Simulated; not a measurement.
Results of a calculation; reference values are marked as such.
Task: All-electron atom: Md84+ in [Ne] 3s2 3p5. Code: a radial shooting solver on a logarithmic mesh with Libxc functionals. Model: Dirac Kohn-Sham, exchange-only PBE, spin-unpolarised, spherical densities, finite nucleus; open shells fill j = l - 1/2 first; Fermi nuclear charge, rms radius 5.89 fm (estimated from 0.836 A^(1/3) + 0.57 fm). Some entries of the table are withheld. Estimate them.

| orbital | occ. | eigenvalue (Ry) | <r^2> (bohr^2) | <r> (bohr) |
|---|---|---|---|---|
| 1s1/2 | 2 | -11308.86 | (1) | (2) |
| 2s1/2 | 2 | -2652.477 | 0.002835 | 0.04828 |
| 2p1/2 | 2 | -2594.561 | 0.001900 | (3) |
| 2p3/2 | 4 | -2134.527 | 0.003007 | (4) |
| 3s1/2 | 2 | -1046.511 | 0.01676 | 0.1205 |
| 3p1/2 | 2 | (5) | 0.01467 | 0.1117 |
| 3p3/2 | 3 | (6) | 0.01932 | 0.1289 |
| 3d3/2 | 0 | (7) | 0.01383 | 0.1092 |
| 3d5/2 | 0 | (8) | 0.01501 | 0.1142 |
| 4s1/2 | 0 | -548.7215 | (9) | 0.2294 |

Result: 
(1) 1s1/2 <r^2> (bohr^2): 0.0001989
(2) 1s1/2 <r> (bohr): 0.01181
(3) 2p1/2 <r> (bohr): 0.03846
(4) 2p3/2 <r> (bohr): 0.04970
(5) 3p1/2 eigenvalue (Ry): -1024.493
(6) 3p3/2 eigenvalue (Ry): -900.1624
(7) 3d3/2 eigenvalue (Ry): -872.7601
(8) 3d5/2 eigenvalue (Ry): -847.3243
(9) 4s1/2 <r^2> (bohr^2): 0.05960

Timing: the run behind this took 0.08 s (wall time) on one thread (processor not recorded).
